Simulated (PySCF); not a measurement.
# Electron correlation in C (carbon, neutral)

[He] 2s1 2p2 3s1, high-spin 5P determinant (an excited configuration). All numbers are calculated (PySCF 2.14, the non-relativistic Hamiltonian (point nucleus), in aug-cc-pVQZ). Frozen: 1s2; 4 electrons correlated.

```json
{"level": "CCSD", "correlation energy (mhartree)": "-22.51"}
{"level": "(T)", "correlation energy (mhartree)": "-0.21"}
{"level": "CCSD(T)", "correlation energy (mhartree)": "-22.72"}
```

Diagnostics: T1 = 0.0069, D1 = 0.0173, largest double amplitude 0.033.

The outer electron is Rydberg-like, and this basis confines it to a smaller radius and binds it less than a complete one would.

Cost of the coupled-cluster step: of the order of 7 core-seconds, for 4 correlated electrons.
